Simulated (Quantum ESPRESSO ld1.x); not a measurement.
Species: Fm54+. Configuration: [Kr] 4d10. Calculated with ld1.x of Quantum ESPRESSO 7.5: scalar-relativistic Kohn-Sham, LDA (Slater exchange, Perdew-Wang correlation), spin-polarised, spherical densities, point nucleus.

Radial electron density D(r) = 4 pi r^2 rho(r):

r (bohr),D(r) (e/bohr)
0.0008111,27.58
0.001023,36.24
0.0013,47.49
0.001653,61.26
0.002101,77.48
0.00265,94.95
0.003369,113.6
0.004283,130.7
0.005444,143.4
0.006921,148.9
0.008728,146.0
0.0111,137.0
0.01411,129.2
0.01793,133.2
0.02261,153.7
0.02875,184.2
0.03655,201.9
0.04646,190.0
0.05906,165.2
0.07448,164.8
0.09469,186.8
0.1204,174.0
0.153,114.0
0.193,81.90
0.2453,93.24
0.3119,78.14
0.3965,32.49
0.504,5.883
0.6356,0.4434
0.808,0.009436

D(r) has 4 maxima, at r = 0.00715, 0.0374, 0.102, 0.257 bohr, and minima at 0.0150, 0.0666, 0.195 bohr, inside which lie 1.81, 10.83, 28.96 electrons.

The calculation behind this took 1.5 s on one thread (processor not recorded).
